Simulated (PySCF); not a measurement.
Bonds (- single, = double, # triple, : aromatic): C1=C2, C2-C3, C2-Si4, Si4-Cl5, Si4-C6, C6=C7, C7-C8. C1 carries H9, H10; C3 carries H11, H12, H13; Si4 carries H14; C6 carries H15; C7 carries H16; C8 carries H17, H18, H19. Stereochemistry as in C=C(C)[Si@H](Cl)/C=C\C. H10 is cis to C3; H9 is trans to C3.

Calculated, not measured (PySCF): GIAO PBE0/pcSseg-1 shieldings, GFN2-xTB structure. Gas phase, equivalent nuclei averaged, single conformer, relativity neglected.

Scale: $^{13}$C (σref 186.93) vs TMS (reference shieldings calculated alike).

Problem. Do the $^{13}$C shifts follow the atomic charges (in e)? Tabulate both.

Solution. 
| atoms | hybridisation | δ (ppm) | σ para (ppm) | Hirshfeld | IAO | Mulliken | ESP-fitted |
| --- | --- | --- | --- | --- | --- | --- | --- |
| C7 | sp2 | 157.4 | -226 | -0.02 | -0.09 | -0.19 | +0.10 |
| C2 | sp2 | 151.9 | -230 | -0.08 | -0.25 | -0.62 | +0.13 |
| C1 | sp2 | 135.9 | -205 | -0.09 | -0.30 | -0.08 | -0.45 |
| C6 | sp2 | 131.3 | -207 | -0.16 | -0.46 | -0.44 | -0.47 |
| C3 | sp3 | 25.5 | -84 | -0.12 | -0.42 | -0.18 | -0.47 |
| C8 | sp3 | 25.1 | -90 | -0.11 | -0.43 | -0.25 | -0.31 |

Correlation coefficients of δ with charge over these carbons: Hirshfeld +0.45, IAO +0.65, Mulliken -0.31, ESP-fitted +0.52; with the paramagnetic shielding -1.00. Among the 4 sp2 carbons alone: Hirshfeld +0.89, IAO +0.91, Mulliken -0.12, ESP-fitted +0.97. With so few points, grouped by hybridisation, these coefficients are fragile. Charge is one influence among several: hybridisation and low-lying excitations act through the paramagnetic term.

Shifts are as computed. Against solution values, carbons near 30 ppm lie about +3 ppm off and those near 130 ppm about +5 ppm. Of 1211 compounds with measured shifts, 218 miss one by over three times the rms of a fit or turn the order of signals round; such compounds aren't used in these exercises.

Run time: the PBE0/pcSseg-1 NMR shielding run behind this (19 atoms in its input) took 61 s on one thread of Arm Neoverse N1, with a peak memory of 0.93 GiB. The host was shared, so the time is rough.
